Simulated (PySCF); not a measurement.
## Inner-shell spinors of the heavy atoms in trans-Zr(NCMe)2F4, C4H6F4N2Zr

Bonds: Zr1-N2, Zr1-N8, Zr1-F14, Zr1-F15, Zr1-F16, Zr1-F17, N2-C3, C3-C4, N8-C9, C9-C10. C4 carries H5, H6, H7; C10 carries H11, H12, H13.

Level of theory for the core levels: PBE0/pcSseg-1 (x2c-TZVPall-2c with s functions decontracted on Zr), isolated molecule, Gaussian nuclear model, PBE0-D3(BJ)/def2-SVP geometry (PySCF 2.14.0).

Spinor energies are not binding energies: they lack relaxation and carry the functional's self-interaction error, while the splittings of deep shells compare well with spectra.

List the spinor energies −ε of Zr1 between 25 eV and 9 keV with their spin–orbit splittings (2c X2C, spin–orbit coupling included (SNSO)).

Answers


```csv
shell,−ε (eV),splitting (eV)
2s,2494.8,
2p1/2,2281.6,85.69
2p3/2,2195.9,
3s,416.7,
3p1/2,337.0,13.85
3p3/2,323.1,
3d3/2,182.63,2.47
3d5/2,180.17,
4s,57.80,
4p1/2,35.80,1.77
4p3/2,34.04,
```

The PySCF run behind this (17 atoms in its input) needed 10 min of wall time on one thread of Arm Neoverse V1, with a peak memory of 2.2 GiB. The host was shared with other jobs, which can slow a run.
